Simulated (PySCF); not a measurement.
## EPR parameters of C5H10ClO

C5H10ClO (doublet state).
Atom-mapped SMILES: `[CH3:1][CH:2][C@@H:3]([Cl:4])[CH2:5][O:6][CH3:7]` (hydrogens: H8, H9, H10 on C1; H11 on C2; H12 on C3; H13, H14 on C5; H15, H16, H17 on C7)

Cartesian coordinates in Å at the GFN2-xTB level; atoms count from 1:
```
atom  x, y, z in Å
C1     2.8053    0.0830    0.2786
C2     1.4176   -0.3885    0.4425
C3     0.4455   -0.3172   -0.5984
Cl4    0.6586   -1.8693   -1.7368
C5    -1.0052   -0.3831   -0.1566
O6    -1.2907    0.8198    0.5215
C7    -2.6232    0.8983    0.9585
H8     3.1385    0.6061    1.1760
H9     2.9030    0.7387   -0.5830
H10    3.4839   -0.7658    0.1421
H11    1.1784   -0.9487    1.3328
H12    0.6166    0.4877   -1.3112
H13   -1.6655   -0.4983   -1.0290
H14   -1.1591   -1.2464    0.5092
H15   -3.3223    0.8753    0.1133
H16   -2.7195    1.8460    1.4839
H17   -2.8687    0.0743    1.6399
```

The hyperfine couplings belong to this conformer and change with its torsions.

Method used: PySCF 2.14.0, UKS B3LYP, pcH-1 on C Cl H O, non-relativistic, mean-field spin-orbit, GIAO. Geometry: GFN2-xTB, one conformer, isolated molecule. The geometry wasn't refined by DFT: couplings that depend on bond lengths, twists or pyramidal angles can differ widely from those at the functional's own minimum. Stability of the SCF solution: not tested.

- g1, g2, g3: 2.00220, 2.00249, 2.00664
- g_iso: 2.00378
- Form of g: close to axial: the two nearest values differ by 7 % of g3 − g1
- ⟨S²⟩: 0.7558 (exact 0.7500)
- α and β electrons: 33, 32
- HOMO–LUMO gap, α and β orbitals: 6.12, 4.79 eV
- Basis functions: 285

Hyperfine couplings atom by atom, in MHz; T1 to T3 are the principal values of the dipolar part:

| atom | isotope | a_iso | of which spin–orbit | T1 | T2 | T3 | Mulliken spin population |
| --- | --- | --- | --- | --- | --- | --- | --- |
| C1 | 13C | -28.8 | 0.0 | -2.5 | 0.6 | 1.9 | -0.07 |
| C2 | 13C | 80.5 | 0.0 | -73.0 | -72.1 | 145.1 | 0.88 |
| C3 | 13C | 1.1 | -0.1 | -3.4 | -0.6 | 4.0 | -0.05 |
| Cl4 | 35Cl | 56.0 | 1.4 | -37.9 | -36.5 | 74.4 | 0.18 |
| C5 | 13C | 4.3 | 0.0 | -1.6 | -0.9 | 2.6 | 0.00 |
| O6 | 17O | -5.5 | 0.0 | -2.0 | 0.7 | 1.2 | 0.00 |
| C7 | 13C | -0.3 | 0.0 | -0.3 | -0.2 | 0.6 | 0.00 |
| H8 | 1H | 72.9 | 0.0 | -4.7 | -3.9 | 8.6 | 0.03 |
| H9 | 1H | 7.7 | 0.0 | -4.3 | -3.5 | 7.8 | 0.00 |
| H10 | 1H | 126.8 | 0.0 | -4.9 | -2.9 | 7.8 | 0.05 |
| H11 | 1H | -53.7 | 0.0 | -33.7 | -1.8 | 35.5 | -0.04 |
| H12 | 1H | 18.6 | 0.0 | -6.5 | -2.2 | 8.7 | 0.01 |
| H13 | 1H | -0.5 | 0.0 | -2.1 | -0.9 | 3.0 | 0.00 |
| H14 | 1H | -1.5 | 0.0 | -3.0 | -2.2 | 5.2 | 0.00 |
| H15 | 1H | 1.2 | 0.0 | -0.7 | -0.5 | 1.2 | 0.00 |
| H16 | 1H | 0.0 | 0.0 | -0.7 | -0.6 | 1.4 | 0.00 |
| H17 | 1H | 0.0 | 0.0 | -0.8 | -0.7 | 1.6 | 0.00 |

The Mulliken spin populations are largest on C2 (+0.88), Cl4 (+0.18) and C1 (-0.07). The angles at C2 add up to 359.3°, so it is planar; its axial dipolar tensor and the negative coupling of its proton fit spin in a p orbital normal to that plane.

Under fast tumbling the dipolar parts average out, and these isotropic splittings remain: 3 × 1H (H8/H9/H10, I = 1/2, 4 lines) with 2.47 mT, 1 × 35Cl (Cl4, I = 3/2, 4 lines) with 2.00 mT, 1 × 1H (H11, I = 1/2, 2 lines) with 1.91 mT, 1 × 1H (H12, I = 1/2, 2 lines) with 0.66 mT and 1 × 1H (H14, I = 1/2, 2 lines) with 0.05 mT.

Means are taken over nuclei equivalent by connectivity, which assumes that they swap fast. The three 1H nuclei of mean +69.1 MHz run from 7.7 to 126.8 MHz in the frozen geometry.

Main isotope only: 35Cl (natural samples also hold 24 % 37Cl, magnetic too, which adds its own pattern).

The 17O coupling of O6 (-5.5 MHz) shows only in satellite lines or after enrichment, since that isotope makes up about 0.038 % of natural oxygen.

The 13C coupling of C2 (80.5 MHz) shows only in satellite lines or after enrichment, since that isotope makes up about 1.07 % of natural carbon.

Cost: the PySCF run behind this (17 atoms in its input) needed 78 s on one thread of Arm Neoverse V2, with a peak memory of 1.1 GiB. The host was shared, so the time is rough.
